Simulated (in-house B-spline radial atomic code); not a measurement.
Orbital energies and mean radii along the 87-electron series, configuration [Rn] 7s1. The effective charge is n√(-2ε), a non-relativistic measure. Computed with an all-electron radial atomic-structure program (B-spline basis): non-relativistic Hartree-Fock, average of the configuration, point nuclei.

This level leaves out relativity, spin-orbit splitting included, which matters for heavy ions.

```tsv
ion	Z	energy of 5s (Eh)	mean radius of 5s (bohr)	energy of 7s (Eh)	mean radius of 7s (bohr)	energy of 6s (Eh)	mean radius of 6s (bohr)	effective charge of 5s
Fr	87	-7.5758	0.84095	-0.11791	6.6297	-1.1273	2.0169	19.462
Ra+	88	-8.4339	0.82127	-0.31477	4.9891	-1.5488	1.9012	20.535
Ac2+	89	-9.3678	0.80252	-0.55693	4.2264	-2.0273	1.8025	21.642
```

Cost: 3 timed runs behind this took 0.11 to 0.12 s of wall time each, on one thread (processor not recorded).
